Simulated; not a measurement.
A set of 12 reactions (atomization), with CCSD(T)/CBS values in kJ/mol:

```csv
reaction,ΔE
`C=N[SiH2]N[SiH3]` → C• + 8 H• + 2 N• + 2 Si•,4515.4
`C[S][GeH]([CH3])[Cl]` → 2 C• + Cl• + Ge• + 7 H• + S•,4120.2
`C[S][K]` → C• + 3 H• + K• + S•,1850.4
`C1NCS1` → 2 C• + 5 H• + N• + S•,3270.2
`O=C1C[AsH]1` → As• + 2 C• + 3 H• + O•,2616.2
`[ZnH][CH2]C1CO1` → 3 C• + 6 H• + O• + Zn (atom),3924.5
`B[SiH](F)S` → B• + F• + 4 H• + S• + Si•,2642.8
`C=C1CC1C` → 5 C• + 8 H•,5383.5
`C#CB(F)F` → B• + 2 C• + 2 F• + H•,2958.5
`CC(=O)OC(C)=O` → 4 C• + 6 H• + 3 O•,5685.5
`[OH][Cd][Cl]` → Cd (atom) + Cl• + H• + O•,979.3
`[N]=N`• → H• + 2 N•,932.4
```

Program: an electronic-structure code. Geometries: PBE0-D4/def2-TZVP. ΔE: electronic, gas phase. CCSD(T)/CBS is the MP2 limit (def2-TZVPP, def2-QZVPP) plus CCSD(T) − MP2 in def2-TZVPP, frozen cores. Small cases extrapolate CCSD(T) itself. Functionals use def2-TZVPP. B3LYP here is the variant with VWN-RPA as its local correlation; programs differ in this. Open shells (•) are unrestricted, without spin–orbit coupling. Spin–orbit coupling would lower the free atoms: a little for B, C, Cl, F, O, S, Si; clearly for Ge. def2 core potentials past Kr. For As, Cd, Ge, K outer-core shells are correlated without core-valence functions, so the limit isn't a true one: a few kJ/mol of doubt a bond, and 10 to 20 or more in all where bonds break to atoms. Scalar relativity is left out up to krypton. Each species was taken in one conformer, which may not be the lowest. Close contacts that the SMILES don't draw, and that count in the energies: S···B 2.08 Å in `B[SiH](F)S`.

(1) Give the mean, mean absolute and largest difference (level minus CCSD(T)/CBS, kJ/mol) for: r2SCAN-D4, PBE0-D4, PBE, PBE0, B3LYP, HF/def2-TZVPP, MP2/def2-TZVPP, SCS-MP2/def2-TZVPP, CCSD(T)/def2-TZVPP, HF/def2-QZVPP, MP2/def2-QZVPP, HF/CBS(def2), MP2/CBS(def2), CCSD/CBS(def2). (An estimate is asked.)

The largest T1 diagnostic in the set is 0.040, for `[N]=N`• (customary mark 0.045).

CCSD(T)/CBS is a level of theory with its own doubt, and the functionals carry their triple-zeta basis error, so these figures describe this set and don't rank the functionals.

Results:

(1) Computed: 
```json
{"level": "r2SCAN-D4", "mean": "18.5", "mean absolute": "23.6", "largest": "51.7"}
{"level": "PBE0-D4", "mean": "19.4", "mean absolute": "30.8", "largest": "78.9"}
{"level": "PBE", "mean": "77.4", "mean absolute": "77.4", "largest": "205.5"}
{"level": "PBE0", "mean": "5.1", "mean absolute": "29.0", "largest": "-60.4"}
{"level": "B3LYP", "mean": "-26.4", "mean absolute": "33.0", "largest": "-77.8"}
{"level": "HF/def2-TZVPP", "mean": "-942.4", "mean absolute": "942.4", "largest": "-1684.6"}
{"level": "MP2/def2-TZVPP", "mean": "-25.2", "mean absolute": "40.1", "largest": "-106.2"}
{"level": "SCS-MP2/def2-TZVPP", "mean": "-47.5", "mean absolute": "47.5", "largest": "-70.9"}
{"level": "CCSD(T)/def2-TZVPP", "mean": "-89.7", "mean absolute": "89.7", "largest": "-146.8"}
{"level": "HF/def2-QZVPP", "mean": "-936.9", "mean absolute": "936.9", "largest": "-1678.1"}
{"level": "MP2/def2-QZVPP", "mean": "28.2", "mean absolute": "37.9", "largest": "111.8"}
{"level": "HF/CBS(def2)", "mean": "-936.1", "mean absolute": "936.1", "largest": "-1677.1"}
{"level": "MP2/CBS(def2)", "mean": "64.5", "mean absolute": "65.3", "largest": "166.9"}
{"level": "CCSD/CBS(def2)", "mean": "-58.0", "mean absolute": "58.0", "largest": "-111.6"}
```

Wall times of runs on species here (3 to 13 atoms): PBE0-D4/def2-TZVPP single point (12 runs), 0.71 to 8 s each on 2 to 4 threads, plus one NVIDIA H100 GPU for 3 of the runs; r2SCAN-D4/def2-TZVPP single point (12 runs), 1.6 to 8 s each on 2 to 4 threads, plus one NVIDIA H100 GPU for 3 of the runs; MP2/def2-QZVPP single point (9 runs), 5.5 to 33 s each on 2 to 4 threads, plus one NVIDIA H100 GPU for one of the runs; PBE0-D4/def2-TZVP relaxation (12 runs), 3.5 to 82 s each on 2 to 4 threads, plus one NVIDIA H100 GPU for 3 of the runs; PBE0-D4/def2-TZVP vibrational analysis (10 runs), 7 s to 3.5 min each on 2 to 4 threads, plus one NVIDIA H100 GPU for 2 of the runs; CCSD(T)/def2-QZVPP single point (2 runs), 13 s to 5.9 min each on 2 to 3 threads, plus one NVIDIA H100 GPU for one of the runs. They ran on various AMD EPYC, Arm Neoverse and Intel Xeon processors (where recorded). Some hosts and some GPUs were shared with other jobs. The program was a development build.
